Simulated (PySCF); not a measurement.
Estimate the missing entries of this data sheet.

Hf(C5H4Me)H3, C6H10Hf (singlet state).
Z-matrix (Å and degrees, PBE0-D3(BJ)/def2-SVP geometry), rows numbered from 1:
```
Hf
C   1  2.4968
C   2  1.4942  1  118.96
C   2  1.4206  1   72.98  3   122.62
C   4  1.4186  1   73.05  2  -115.38
C   5  1.4131  1   73.52  4  -115.10
C   6  1.4190  1   73.55  5  -114.94
H   3  1.0994  2  111.26  1   -60.19
H   3  1.1022  2  110.42  1  -179.83
H   3  1.0996  2  111.37  1    60.83
H   4  1.0889  1  119.12  2   122.24
H   5  1.0900  1  117.42  4   122.65
H   6  1.0893  1  117.95  5   122.18
H   7  1.0892  1  118.82  2  -121.91
H   1  1.8636  2   88.40  4   173.46
H   1  1.8644  2   92.96  4    62.75
H   1  1.8655  2  138.42  4   -65.65
```

```csv
property,level,value
"rotational constants A, B, C",PBE0-D3(BJ)/def2-SVP,?
dipole moment,B3LYP/def2-SVPD,2.14 D
HOMO energy,B3LYP/def2-SVPD,?
LUMO energy,B3LYP/def2-SVPD,-1.70 eV
lowest singlet excitation,TDDFT B3LYP/def2-SVPD,"4.32 eV (287 nm, f = 0.000)"
strongest line among the 10 lowest singlet transitions,TDDFT B3LYP/def2-SVPD,?
lowest triplet excitation (Tamm–Dancoff),TDA B3LYP/def2-SVPD,3.98 eV
static isotropic polarisability,B3LYP/def2-SVPD,109.9 au
13C chemical shifts (computed TMS as zero) by class,GIAO KT2/pcSseg-1 (def2-TZVP on Hf),"130.6 (C2), 110.4 (C5/C6), 101.3 (C4/C7), 15.8 (C3) ppm"
1H chemical shifts (computed TMS as zero) by class,GIAO KT2/pcSseg-1 (def2-TZVP on Hf),?
```

Gas-phase values; electronic properties from PySCF, density fitting. Isolated species at its PBE0-D3(BJ)/def2-SVP geometry, gas phase. Atoms past krypton carry effective core potentials; spin–orbit coupling is left out. Atoms bound to Hf lack the heavy atom's spin–orbit term in their shielding, so their NMR values are less reliable. NMR classes are plain means over equivalent atoms (diastereotopic ones count apart unless rotation or inversion swaps them), as if these changed places fast; in this geometry the members of some classes differ.

Question: Give the 1H chemical shifts (computed TMS as zero) by class.

Answer: 6.63 (H11/H14), 6.43 (H12/H13), 5.47 (H15/H16/H17), 2.15 (H8/H9/H10) ppm.

Question: The HOMO energy?

Answer: -7.25 eV.

Question: The strongest line among the 10 lowest singlet transitions?

Answer: S8 at 4.79 eV (259 nm, f = 0.063).

Question: Give the rotational constants A, B, C.

Answer: 2.512, 1.413, 1.167 GHz.

The polarisability is 16.29 Å³ as a volume (1 au = 0.148185 Å³). With B = h/(8π²I), that is 505.379 GHz u Å² over I, the principal moments of inertia are 201.2, 357.8 and 433.1 u Å² (most abundant isotopes); the inertial defect Ic − Ia − Ib is -125.9 u Å² (zero for a rigid planar frame, negative otherwise). In wavenumbers S1 is 34800 cm⁻¹ (1 eV = 8065.54 cm⁻¹). No computed singlet falls in the visible range (750 to 380 nm, 1.65 to 3.26 eV); S1 lies 1.06 eV above its blue end.

Wall time of the runs with 17 atoms in the input: KT2/pcSseg-1 Hf:def2-TZVP NMR shielding, 1.9 min; TDDFT B3LYP/def2-SVPD, 2.2 min; PBE0-D3(BJ)/def2-SVP geometry optimisation, 7.1 min. They ran on one thread of Intel Xeon at 2.5 GHz. This isn't a like-for-like benchmark. The hosts were shared with other jobs, which can slow a run.
